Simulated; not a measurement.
Values are calculated unless marked as measured or tabulated.
The bohrium ion Bh8+, 99 electrons, occupied as [Rn] 5f13.

Code: a radial shooting solver on a logarithmic mesh with Libxc functionals. Model: non-relativistic Kohn-Sham, PBEsol, spin-polarised, spherical densities, point nucleus; open shells are filled with parallel spins first (spin-orbit coupling, left out, can overturn this in heavy ions); relativity is left out, which matters for an element this heavy.

Energy parts (hartree):
| part | energy |
|---|---|
| total | -36717.4913 |
| kinetic | 36710.8753 |
| electron-nucleus | -86689.9802 |
| Hartree | 13809.2310 |
| exchange-correlation | -547.6173 |

Orbitals (lengths in bohr, moments of r in powers of bohr; <r^-3> diverges for s and p1/2):
| orbital | occ. | eigenvalue (hartree) | <r^-3> |
|---|---|---|---|
| 1s up | 1 | -5054.990 | - |
| 1s down | 1 | -5054.990 | - |
| 2s up | 1 | -907.5550 | - |
| 2s down | 1 | -907.5537 | - |
| 2p up | 3 | -882.6781 | 45080 |
| 2p down | 3 | -882.6773 | 45080 |
| 3s up | 1 | -243.5269 | - |
| 3s down | 1 | -243.5156 | - |
| 3p up | 3 | -230.9269 | 10540 |
| 3p down | 3 | -230.9164 | 10540 |
| 3d up | 5 | -207.3520 | 1950 |
| 3d down | 5 | -207.3440 | 1950 |
| 4s up | 1 | -69.61164 | - |
| 4s down | 1 | -69.60637 | - |
| 4p up | 3 | -63.48126 | 2930 |
| 4p down | 3 | -63.47581 | 2930 |
| 4d up | 5 | -51.96259 | 508.2 |
| 4d down | 5 | -51.95652 | 508.2 |
| 4f up | 7 | -35.76312 | 141.7 |
| 4f down | 7 | -35.75431 | 141.7 |
| 5s up | 1 | -19.21716 | - |
| 5s down | 1 | -19.18757 | - |
| 5p up | 3 | -16.60064 | 798.3 |
| 5p down | 3 | -16.57084 | 798.6 |
| 5d up | 5 | -11.87682 | 122.2 |
| 5d down | 5 | -11.84689 | 122.2 |
| 5f up | 7 | -5.95999 | 24.30 |
| 5f down | 6 | -5.93172 | 24.28 |
| 6s up | 1 | -5.95786 | - |
| 6s down | 1 | -5.94487 | - |
| 6p up | 3 | -5.08448 | 164.6 |
| 6p down | 3 | -5.07372 | 163.8 |
| 6d up | 0 | -3.65459 | 20.47 |
| 6d down | 0 | -3.64797 | 20.35 |
| 7s up | 0 | -2.75975 | - |
| 7s down | 0 | -2.75683 | - |

The highest occupied level is 6p down at -138.06 eV. For comparison, the ionisation energy in NIST's Atomic Spectra Database is 148 eV (theoretical). In exact Kohn-Sham theory the highest level is minus the ionisation energy, but local and semilocal functionals leave it too shallow, through self-interaction and a potential that decays too fast; potentials with the right tail come closer. Virial ratio -V/T = 2.00018. The density falls to 0.001 e/bohr^3 at r = 2.71 bohr. Summed over all electrons, <r^2> = 35.13 bohr^2, which gives a Langevin (diamagnetic) susceptibility term of -27.8 x 10^-6 cm^3/mol. The electron density at the nucleus is 8.883e+05 e/bohr^3. Spin moment in Bohr magnetons: 1.

The calculation behind this took 0.36 s of wall time on one thread (processor not recorded).
